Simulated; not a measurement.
All-electron atom: the thorium ion Th3+ in [Rn] 5f1. Calculated with a radial shooting solver on a logarithmic mesh with Libxc functionals: Dirac Kohn-Sham, PBE, spin-unpolarised, spherical densities, point nucleus; open shells are shared between the two j in proportion to 2j + 1; speed of light set to 274.072 atomic units (2 times the physical value, a model run).

Radial electron density D(r) = 4 pi r^2 rho(r):

r (bohr)  D(r) (e/bohr)
0.002819          38.21
0.00379           56.14
0.005095          77.77
0.00685           99.71
0.00921           115.9
0.01238           120.5
0.01665           114.4
0.02238           111.4
0.02985           127.7
0.04014           158.1
0.05396           166.9
0.07255           146.1
0.09754           146.4
0.1311            162.4
0.1763            126.7
0.237             103.1
0.3187            118.2
0.4285            77.34
0.5761            38.96
0.7745            33.81
1.033             19.91
1.389             10.06
1.867             6.642
2.511             2.527
3.375            0.3904
4.538           0.02045
6.101         0.0002767

D(r) has 4 maxima, at r = 0.0118, 0.0498, 0.128, 0.311 bohr, and minima at 0.0208, 0.0838, 0.226 bohr, inside which lie 1.94, 11.28, 30.66 electrons.

The run behind this took 0.26 s of wall time on one thread (processor not recorded).
